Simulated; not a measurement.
Reactions of `BO[SiH](C)F`.

Computed with an electronic-structure code on PBE0-D4/def2-TZVP structures; ΔE is electronic, products minus reactants. CCSD(T)/CBS is the MP2 limit (def2-TZVPP, def2-QZVPP) plus CCSD(T) − MP2 in def2-TZVPP, frozen cores. This one scheme is used for every species. Double bonds are as drawn, so ΔE can hold a change between cis and trans. DFT in def2-TZVPP. Elements past krypton have def2 core potentials. For Mo, Se, Sn outer-core shells are correlated without core-valence functions, which leaves a few kJ/mol of doubt a bond. Scalar relativity is left out up to krypton. Each species was taken in one conformer, which may not be the lowest. Close contacts that the SMILES don't draw, and that count in the energies: Se···B 2.25 Å in `B[SiH](F)[SeH]`.

```
                                                                             reaction  CCSD(T)/CBS(def2) (kJ/mol)
            `BO[SiH](C)F` + `[CH3][AlH][SnH3]` → `C[SiH](F)[SnH3]` + `B[O][AlH][CH3]`                           ?
            `BO[SiH](C)F` + `O=[C](S)[AlH][OH]` → `BO[Si](C)(F)S` + `O=[CH][AlH][OH]`                         -44
                                      `BO[SiH](C)F` + `SCCS` → `C[SiH](F)S` + `BOCCS`                          73
                `BO[SiH](C)F` + `O[SiH2]O[SiH2]F` → `C[SiH](F)O[SiH2]O` + `BO[SiH2]F`                           0
                `BO[SiH](C)F` + `F[SiH2]N[SiH3]` → `BN([SiH3])[SiH2]F` + `C[SiH](O)F`                          17
                                                         `BO[SiH](C)F` → `FBOC[SiH3]`                         209
                      `BO[SiH](C)F` + `C=C/C(F)=C\F` → `BO[SiH](F)C=C` + `C/C(F)=C\F`                          20
                           `BO[SiH](C)F` + `C=C[SiH3]` → `BO[SiH2]C` + `C=C(F)[SiH3]`                           ?
                  `BO[SiH](C)F` + `C[SiH](F)[SeH]` → `B[SiH](F)[SeH]` + `CO[SiH](C)F`                         252
`BO[SiH](C)F` + `C[N]=[Mo](=[O])([OH])[F]` → `C[N]=[Mo](=[O])([F])[O]C` + `BO[SiH2]F`                           ?
```

Question: Fill in the missing values. (Estimate.)

Answer: The calculation gave: `BO[SiH](C)F` + `[CH3][AlH][SnH3]` → `C[SiH](F)[SnH3]` + `B[O][AlH][CH3]`: -5.1 kJ/mol; `BO[SiH](C)F` + `C=C[SiH3]` → `BO[SiH2]C` + `C=C(F)[SiH3]`: +237.5 kJ/mol; `BO[SiH](C)F` + `C[N]=[Mo](=[O])([OH])[F]` → `C[N]=[Mo](=[O])([F])[O]C` + `BO[SiH2]F`: +101.2 kJ/mol.

Largest T1 diagnostic: 0.022, for `C[N]=[Mo](=[O])([OH])[F]`.

Wall times of runs on species here (7 to 13 atoms): PBE0-D4/def2-TZVPP single point (28 runs), 1.4 to 11 s each on 2 to 8 threads, plus one NVIDIA H100 GPU for 3 of the runs; CCSD(T)/def2-QZVPP single point (2 runs), 13 to 30 s each on one NVIDIA H100 GPU, with 2 threads; PBE0-D4/def2-TZVP relaxation (28 runs), 10 s to 1.7 min each on 2 to 8 threads, plus one NVIDIA H100 GPU for 5 of the runs; PBE0-D4/def2-TZVP vibrational analysis (19 runs), 46 s to 2.9 min each on 2 to 8 threads, plus one NVIDIA H100 GPU for 2 of the runs. They ran on various AMD EPYC, Arm Neoverse and Intel Xeon processors (where recorded). Some hosts and some GPUs were shared, so the times are rough. The program was a development build.
